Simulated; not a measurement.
Problem. Th2+, configuration [Rn] 5f1 6d1 (the NIST ground configuration). All-electron calculation, scalar-relativistic Kohn-Sham, r2SCAN, spin-polarised, spherical densities, finite nucleus; open shells are filled with parallel spins first (spin-orbit coupling, left out, can overturn this in heavy ions); meta-GGA in the generalised Kohn-Sham scheme; Fermi nuclear charge, rms radius 5.7848 fm. Program: a radial shooting solver on a logarithmic mesh with Libxc functionals. Some entries of the table are withheld. Estimate them.

orbital  occ.  eigenvalue (eV)  <r^2> (bohr^2)  <1/r> (bohr^-1)
1s down     1        -110045.3       0.0002786            117.9
1s up       1        -110045.3       0.0002786            117.9
2s up       1        -20449.45        0.004173            27.80
2s down     1        -20449.42        0.004173            27.80
2p up       3        -17122.39        0.003690            23.49
2p down     3        -17122.38        0.003690            23.49
3s up       1        -5145.856         0.02669            10.28
3s down     1        -5145.759         0.02669            10.28
3p up       3        -4213.320         0.02841            9.053
3p down     3        -4213.219         0.02841            9.054
3d up       5        -3372.499         0.02365            8.411
3d down     5        -3372.414         0.02365            8.411
4s up       1        -1308.409          0.1240            4.468
4s down     1        -1308.347          0.1241            4.468
4p up       3        -1002.332          0.1439            3.958
4p down     3        -1002.288          0.1439            3.957
4d up       5        -682.5217          0.1580            3.571
4d down     5        -682.4688          0.1580            3.571
4f up       7        -340.6890          0.1612            3.219
4f down     7        -340.5915          0.1611            3.219
5s up       1        -295.7251          0.5471            1.983
5s down     1        -295.3791          0.5465            1.985
5p up       3        -202.7975          0.6943            1.718
5p down     3        -202.3185          0.6934            1.720
5d up       5        -101.4353          0.9898            1.414
5d down     5        -100.7978          0.9876            1.416
6s up       1         -57.1713           2.725           0.8399
6s down     1         -56.3670           2.718           0.8414
6p up       3         -34.9884           4.056           0.6756
6p down     3         -33.9822           4.007           0.6801
6d up       1         -13.9145           9.149           0.4472
5f up       1              (1)           3.441           0.8113
5f down     0              (2)           3.222           0.8304
6d down     0         -12.1623           8.980           0.4581

Solution. 
(1) 5f up eigenvalue (eV): -13.6112
(2) 5f down eigenvalue (eV): -12.4426

Run time: the calculation behind this took 0.25 s on one thread (processor not recorded).
